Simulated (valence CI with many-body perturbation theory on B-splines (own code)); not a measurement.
## Hs⁷⁷⁺: key properties

Level of theory: configuration interaction combined with many-body perturbation theory (CI+MBPT): three valence electrons over a frozen Dirac-Fock core [Ar] 3d10, radial functions for each j: 11 s, 11 p, 9 d, 7 f, 5 g, 2 h, 1 i, with the one-electron correlation potential Σ1, the two-electron term Σ2, the three-electron term Σ3, Breit, model QED; selected CI, second order for the rest (own B-spline code, finite nucleus).

The last digits are not significant, and no measured levels were compared; by estimate large intervals hold to a few tenths of a per cent, small ones and those within an open d or f shell to about a per cent.

Levels are named by their leading jj configuration (3d3/2^4 stands for four electrons in 3d with j = 3/2), which in mixed levels can hold well under half, so a name can repeat and another be missing.

Rates and lifetimes use the calculated energies. Strong lines usually hold to 10 to 20 %, long lifetimes can be off by a factor of two.

(1) What is the ground level?

(2) How well does LS coupling describe the low levels?

(3) What are the static dipole polarisabilities of the lowest levels?

(4) What is the ionisation energy?

(5) Name the longest-lived excited levels whose lifetime is computed, and their main decay.

(6) Where does the other parity begin?

(7) Among levels below 176.63 Ry, which E1 lines absorb most strongly from the ground level?

Answers

(1) (4s^2 4p1/2) J=1/2, composition 100 % 4s²4p ²P°, g = 0.646.

(2) Among the lowest 20 levels the leading LS term, summed over configurations, holds 64 % on average. For single configurations the figures are 63 % in LS and 98 % in jj coupling. Terms mix most in the J = 3/2 level at 93.41 Ry, where the leading one holds 33 %.

(3) (4s^2 4p1/2) J=1/2 0.00330 bohr³, of which the core gives 0.000322.

(4) 6952.5 eV; NIST lists 6950 ± 120 eV (theoretical).

(5) (4s 4p3/2 4d5/2) J=9/2 at 157.82 Ry lives 296 ps, mostly by M1 to (4s 4p1/2 4d5/2) J=7/2.

(6) At (4s 4p1/2^2) J=1/2, 14.64 Ry.

(7) to (4s^2 4d3/2) J=3/2 at 1.159 nm, f = 1.21; to (4s 4p1/2 4p3/2) J=3/2 at 1.258 nm, f = 0.633; to (4s 4p1/2 4p3/2) J=1/2 at 1.254 nm, f = 0.549.

Timing: the calculation behind this needed 1.9 min of wall time on one thread of Arm Neoverse V1. The host was shared with other jobs.
